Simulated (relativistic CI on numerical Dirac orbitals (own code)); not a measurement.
## Line list: Forbidden lines, Fm40+

These numbers are calculated, not measured: Dirac-Coulomb-Breit CI, separate exchange-only KLI orbitals for each configuration, model QED (radiative potential, 1s self-energy scaled to tabulated hydrogen-like ionisation energies), unscaled Slater integrals (own radial code, finite nucleus).

CI space (outside the closed core [Kr]): 4d10 4f14, 4d10 4f13 5s, 4d10 4f12 5s2, 4d10 4f13 5p, 4d10 4f12 5s 5p, 4d10 4f13 5d, 4d10 4f12 5p2, 4d10 4f12 5s 5d, 4d9 4f14 5s, 4d9 4f13 5s2, 4d10 4f12 5p 5d, 4d10 4f13 5f, 4d9 4f13 5s 5p, 4d9 4f14 5p, 4d10 4f13 6s, 4d10 4f12 5d2. Levels of other configurations are missing.

```tsv
λ vac (nm)	Lower	Upper	Type	A (s⁻¹)	gf	Branching (%)
2.3024	4d10 4f14 1S_0 [1]	4d10 4f12 5s2 1D_2 [20]	E2	2.65e+04	1.05e-08	2.6
2.5260	4d10 4f13 5s 3F°_4 [2]	4d10 4f12 5s 5p 3P°_2 [124]	E2	1.35e+08	6.46e-05	4.5
2.5547	4d10 4f13 5s 3F°_4 [2]	4d10 4f12 5s 5p 3H°_6 [119]	E2	1.61e+07	2.04e-05	3.8
2.5574	4d10 4f13 5s 1F°_3 [3]	4d10 4f12 5s 5p 3F°_2 [121]	E2	1.13e+08	5.53e-05	2.3
2.5589	4d10 4f13 5s 3F°_4 [2]	4d10 4f12 5s 5p 3F°_4 [117]	E2	1.04e+08	9.18e-05	4.1
2.5708	4d10 4f13 5s 1F°_3 [3]	4d10 4f12 5s 5p 3G°_4 [115]	E2	2.27e+08	2.03e-04	9.7
3.1927	4d10 4f13 5s 3F°_2 [4]	4d10 4f12 5s 5p 3P°_0 [97]	E2	5.57e+07	8.51e-06	11.5
5.8567	4d10 4f13 5p 3G_4 [7]	4d10 4f12 5s2 1I_6 [26]	E2	8.47e+03	5.66e-08	n/a
6.1564	4d10 4f13 5p 3G_4 [7]	4d10 4f12 5s2 3H_5 [21]	E2	4.54e+03	2.84e-08	3.7
9.3265	4d10 4f12 5s 5p 5G°_6 [31]	4d10 4f12 5s 5p 5I°_8 [111]	E2	1.99e+06	4.40e-05	15.1
9.3470	4d10 4f12 5s 5p 3K°_6 [67]	4d10 4f12 5s 5p 3K°_8 [158]	E2	1.14e+06	2.55e-05	8.7
9.3831	4d10 4f12 5s 5p 3D°_1 [44]	4d10 4f12 5s 5p 3P°_0 [128]	M1	1.02e+07	1.34e-05	4.3
9.7684	4d10 4f12 5s 5p 3H°_6 [77]	4d10 4f12 5s 5p 3K°_8 [158]	E2	1.21e+06	2.94e-05	9.2
9.7854	4d10 4f12 5s 5p 3K°_7 [78]	4d10 4f12 5s 5p 3K°_8 [158]	E2	7.11e+05	1.73e-05	5.4
9.7854	4d10 4f12 5s 5p 3K°_7 [78]	4d10 4f12 5s 5p 3K°_8 [158]	M1	9.86e+06	2.41e-04	75.4
9.7881	4d10 4f12 5s 5p 3I°_7 [36]	4d10 4f12 5s 5p 5I°_8 [111]	E2	7.45e+05	1.82e-05	5.7
9.7881	4d10 4f12 5s 5p 3I°_7 [36]	4d10 4f12 5s 5p 5I°_8 [111]	M1	9.80e+06	2.39e-04	74.6
9.8116	4d10 4f12 5s 5p 3H°_6 [37]	4d10 4f12 5s 5p 5I°_8 [111]	E2	5.83e+05	1.43e-05	4.4
42.873	4d10 4f12 5s2 3H_6 [18]	4d10 4f12 5s2 1I_6 [26]	M1	2.19e+04	7.86e-06	n/a
43.720	4d10 4f12 5s2 3P_1 [27]	4d10 4f12 5s2 1S_0 [30]	M1	2.36e+05	6.75e-06	n/a
52.252	4d10 4f12 5s2 3F_3 [24]	4d10 4f12 5s2 1D_2 [29]	M1	9.27e+04	1.90e-05	3.6
53.949	4d10 4f12 5s2 1D_2 [20]	4d10 4f12 5s2 3P_1 [27]	M1	3.63e+04	4.75e-06	n/a
60.351	4d10 4f12 5s2 3H_5 [21]	4d10 4f12 5s2 3H_4 [28]	M1	1.00e+05	4.92e-05	15.1
61.363	4d10 4f13 5s 3F°_4 [2]	4d10 4f13 5s 3F°_3 [5]	M1	5.83e+04	2.30e-05	n/a
63.318	4d10 4f12 5s2 3F_4 [19]	4d10 4f12 5s2 3F_3 [24]	M1	6.14e+04	2.58e-05	8.1
65.262	4d10 4f12 5s2 3F_4 [19]	4d10 4f12 5s2 1G_4 [23]	M1	3.62e+04	2.08e-05	2.3
65.732	4d10 4f12 5s2 1D_2 [20]	4d10 4f12 5s2 3P_2 [25]	M1	4.80e+04	1.55e-05	17.7
66.608	4d10 4f12 5s2 3H_6 [18]	4d10 4f12 5s2 3H_5 [21]	M1	8.40e+04	6.15e-05	68.0
67.699	4d10 4f13 5s 1F°_3 [3]	4d10 4f13 5s 3F°_2 [4]	M1	5.50e+04	1.89e-05	100.0
67.995	4d10 4f12 5s2 1G_4 [23]	4d10 4f12 5s2 3H_4 [28]	M1	2.29e+04	1.43e-05	3.5
```

Terms are leading LS components. Brackets give the number of a level in order of energy, since labels repeat. The list gives strong lines, with weight on those to low levels, among the lowest 200 of 1948 levels, so that lines to higher ones, which can be the strongest, are missing. Levels whose partners in the same complex of configurations lie outside the list can be far off, and so can their lines. Rates are taken at the computed energies, electric ones in the length gauge.

At this charge energies of transitions that change n are usually good to better than 1 %, and those within a shell (Δn = 0) to a few per cent.

Q: From the table, what is the radiative lifetime of 4d10 4f12 5s 5p 5I°_8?

A: The listed rates from this level add up to about 1.31e+07 s⁻¹, 100 % of its decay; with all channels τ = 7.61e-08 s.

LS names give the leading component of a level, which can be under half, so a name can repeat, a term be missing and a line seem to break the LS rules.

Time and hardware: the run behind this needed 2.1 s of wall time on one thread (processor not recorded).
